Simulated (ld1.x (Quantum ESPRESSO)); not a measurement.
holmium (Ho): excitation energies, all-electron against TM

```
Element                 : Ho
Generator               : ld1.x (Quantum ESPRESSO) 7.5
Type                    : norm-conserving Troullier–Martins (Kleinman–Bylander form)
Functional              : revPBE
Relativity              : scalar-relativistic
Frozen core             : [Kr] 4d10
Valence charge          : 21
Reference configuration : 4f11 5s2 5p6 5d0 6s2 6p0
Partial waves           : 5s (bound): rc 2.15 bohr; 5p (bound): rc 1.95 bohr; 5d (bound, empty): rc 2.15 bohr; 4f (bound): rc 0.85 bohr
Local potential         : the f channel
Core correction         : a·sin(br)/r model core inside 0.85 bohr
```

Occupied shells without a wave of their own: 6s. They enter only through the test configuration that unscreens the potential, and ld1.x also counts them in the model core charge.

Energies are relative to the spin-unpolarised reference configuration 4f11 5s2 5p6 5d0 6s2 6p0; without spin polarisation the order of configurations can differ from experiment. Not all tests gave a result: 1 of 7 tests not solved or not reliable. Left out of the table: 4f11 5s2 5p6 5d0 6s0 6p2 (solver errors, printed error -8.5 eV).

ld1.x takes every shell without a wave as core, so the model core holds the 6s electrons as well and exchange and correlation see them twice. This cancels in the reference configuration, but the file is broken for other ones, and its errors say nothing about a proper core correction.

```csv
valence configuration,charge,ΔE all-electron (eV),error AE − PS (meV)
4f11 5s2 5p6 5d0 6s1 6p0,+1,6.222,-190
4f11 5s2 5p6 5d0 6s0 6p0,+2,17.905,-681
4f10 5s2 5p6 5d0 6s0 6p0,+3,43.795,-846
4f10 5s2 5p6 5d0 6s2 6p0,+1,10.307,-7.3
4f11 5s2 5p6 5d1 6s1 6p0,0,2.775,-52
4f11 5s2 5p6 5d0.5 6s1.5 6p0,0,1.381,-21
```

Levels in the configuration 4f11 5s2 5p6 5d0 6s1 6p0:

```
level  all-electron (eV)  pseudo (eV)
   4f             -9.591       -9.715
   5s            -56.917      -57.030
   5p            -32.393      -32.509
   6s             -8.821       -9.190
```

Note: ghost states, extra bound levels that the all-electron valence spectrum of the same l lacks: s at -1018.2 eV, p at -713.6 eV, d at -320.5 eV, s at -104.6 eV. A true bound ghost makes a file unfit for plane-wave use.

The run behind this took 2.7 s on one thread (processor not recorded).
